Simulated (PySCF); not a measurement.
C3H7, charge +1, singlet, geometry from GFN2-xTB (a state made from the parent by changing its charge).

Here is a job for PySCF.
```python
from pyscf import gto, scf, cc

mol = gto.M(
    atom='''
C     1.247020    0.221980    0.190729
C     0.032155   -0.279220   -0.356409
C    -1.275070    0.021593    0.120178
H     1.914255   -0.617450    0.440331
H     1.122607    0.886622    1.042594
H     1.838360    0.704933   -0.602505
H     0.109284   -0.948985   -1.211328
H    -1.814319   -0.913696    0.336031
H    -1.890215    0.408688   -0.706805
H    -1.304604    0.693774    0.974696
''',
    basis='sto-3g',
    charge=1,
    spin=0,
    verbose=4,
)

mf = scf.RHF(mol)
mf.kernel()

mycc = cc.CCSD(mf)
mycc.kernel()
et = mycc.ccsd_t()
print('E(CCSD(T)) = %.10f' % (mycc.e_tot + et))
```

### Question
What does this run give for the MP2 correlation energy, SCF-reference Mulliken (on the basis functions themselves) charges in atom order, coupled-cluster correlation energy (without the perturbative part)?

### Answer

```yaml
MP2 correlation energy: -0.1520 Eh
SCF-reference Mulliken (on the basis functions themselves) charges in atom order: C1 -0.23, C2 0.26, C3 -0.23, H4 0.18, H5 0.15, H6 0.18, H7 0.19, H8 0.18, H9 0.18, H10 0.15
coupled-cluster correlation energy (without the perturbative part): -0.1994 Eh
```
